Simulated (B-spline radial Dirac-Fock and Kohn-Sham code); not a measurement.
Rn⁵⁺: non-radiative channels of the 4p1/2 vacancy

System: the Rn⁵⁺ ion, [Xe] 4f14 5d10 6s2 6p1.

Model: independent-particle radiative and Coulomb Auger rates from relativistic LDA hole-state orbitals, with Dirac-Fock energies. Program: a B-spline atomic structure program. Kinetic energies are configuration averages from the vacuum level; the two-hole energies are estimated from single-hole states.

```
transition  kinetic energy (eV)  width (meV)  share (%)
   N2-N4N6                58.13         1650       12.8
   N2-N4N7                61.87         3670       28.4
   N2-N4O1                81.34          707        5.5
   N2-N5N6                84.75          646        5.0
   N2-N4O2                136.7          556        4.3
   N2-N5O2                165.7          459        3.6
   N2-N4O3                170.6          771        6.0
   N2-N4O4                254.2          411        3.2
   N2-N4O5                258.7          645        5.0
   N2-N7O2                478.4          569        4.4
```

Coster-Kronig rates are the weakest part of this model and often come out 1.5 to 2.5 times too large. Super-Coster-Kronig decay this fast strains the one-particle picture, and such widths tend to come out too large. The listed channels hold 78 % of the non-radiative rate. Summed by principal shells, of 12.9 eV in all: NNN 49.8 %, NNO 45.3 %, NNP 2.5 %, NOO 2.3 %.

Values without a named source are computed, but for edge energies of neutral atoms, which are taken from tables.
